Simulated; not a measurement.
The seaborgium ion Sg+, 105 electrons, occupied as [Rn] 5f14 6d3 7s1 7f1 (not the ground configuration).

Calculated with a radial shooting solver on a logarithmic mesh with Libxc functionals: Dirac Kohn-Sham, PBEsol, spin-unpolarised, spherical densities, finite nucleus; open shells fill j = l - 1/2 first; Fermi nuclear charge, rms radius 5.97 fm (estimated from 0.836 A^(1/3) + 0.57 fm).

Energy parts (hartree):
total: -40735.5463
kinetic: 54934.8187
electron-nucleus: -109801.7807
Hartree: 14750.4190
exchange-correlation: -619.0033

Orbitals (lengths in bohr, moments of r in powers of bohr; r(max) is where P^2 peaks; r(90%) holds 90 % of the orbital's charge):
| orbital | occ. | eigenvalue (hartree) | <r^4> | r(90%) | r(max) | small-component weight |
|---|---|---|---|---|---|---|
| 1s1/2 | 2 | -6066.601 | 8.835e-08 | 0.0205 | 0.006084 | 1.79e-01 |
| 2s1/2 | 2 | -1200.845 | 0.00001102 | 0.0718 | 0.03846 | 4.35e-02 |
| 2p1/2 | 2 | -1166.745 | 5.927e-06 | 0.0611 | 0.02596 | 4.40e-02 |
| 2p3/2 | 4 | -873.9786 | 0.00001509 | 0.0775 | 0.03693 | 3.45e-02 |
| 3s1/2 | 2 | -316.7911 | 0.0003934 | 0.175 | 0.1098 | 1.52e-02 |
| 3p1/2 | 2 | -300.4564 | 0.0003219 | 0.167 | 0.1004 | 1.53e-02 |
| 3p3/2 | 4 | -230.5750 | 0.0006323 | 0.197 | 0.1218 | 1.25e-02 |
| 3d3/2 | 4 | -204.9271 | 0.0003854 | 0.175 | 0.09254 | 1.24e-02 |
| 3d5/2 | 6 | -192.1829 | 0.0004607 | 0.183 | 0.09793 | 1.17e-02 |
| 4s1/2 | 2 | -87.72999 | 0.007502 | 0.363 | 0.2432 | 5.83e-03 |
| 4p1/2 | 2 | -79.91309 | 0.007328 | 0.361 | 0.2377 | 5.74e-03 |
| 4p3/2 | 4 | -60.45230 | 0.01319 | 0.418 | 0.2775 | 4.66e-03 |
| 4d3/2 | 4 | -48.19852 | 0.01280 | 0.417 | 0.2636 | 4.44e-03 |
| 4d5/2 | 6 | -44.88087 | 0.01484 | 0.432 | 0.2742 | 4.20e-03 |
| 4f5/2 | 6 | -28.74275 | 0.01285 | 0.418 | 0.2262 | 3.85e-03 |
| 4f7/2 | 8 | -27.79065 | 0.01377 | 0.426 | 0.2307 | 3.76e-03 |
| 5s1/2 | 2 | -21.66709 | 0.1149 | 0.714 | 0.4888 | 2.12e-03 |
| 5p1/2 | 2 | -18.29705 | 0.1287 | 0.735 | 0.4956 | 2.01e-03 |
| 5p3/2 | 4 | -12.98066 | 0.2345 | 0.854 | 0.5726 | 1.58e-03 |
| 5d3/2 | 4 | -8.06051 | 0.3351 | 0.936 | 0.5984 | 1.35e-03 |
| 5d5/2 | 6 | -7.28818 | 0.3959 | 0.976 | 0.6215 | 1.26e-03 |
| 5f5/2 | 6 | -1.69311 | 1.373 | 1.32 | 0.6979 | 8.01e-04 |
| 5f7/2 | 8 | -1.55699 | 1.559 | 1.36 | 0.7125 | 7.64e-04 |
| 6s1/2 | 2 | -3.84765 | 2.450 | 1.53 | 1.001 | 5.54e-04 |
| 6p1/2 | 2 | -2.75481 | 3.595 | 1.69 | 1.067 | 4.64e-04 |
| 6p3/2 | 4 | -1.82854 | 7.992 | 2.07 | 1.276 | 3.13e-04 |
| 6d3/2 | 3 | -0.67188 | 36.31 | 3.03 | 1.638 | 1.52e-04 |
| 6d5/2 | 0 | -0.60920 | 46.49 | 3.23 | 1.737 | 1.33e-04 |
| 7s1/2 | 1 | -0.69892 | 94.46 | 3.84 | 2.400 | 8.92e-05 |
| 7f5/2 | 1 | -0.06767 | 68720 | 19.9 | 15.17 | 4.54e-06 |
| 7f7/2 | 0 | -0.06742 | 69210 | 19.9 | 15.22 | 4.59e-06 |

The highest occupied level is 7f5/2 at -1.841 eV. The configuration is held as typed, so some empty levels lie below it. The density falls to 0.001 e/bohr^3 at r = 4.19 bohr. Summed over all electrons, <r^2> = 281.7 bohr^2, which gives a Langevin (diamagnetic) susceptibility term of -223 x 10^-6 cm^3/mol. The electron density at the nucleus is 2.049e+07 e/bohr^3.

The calculation behind this took 0.33 s of wall time on one thread (processor not recorded).
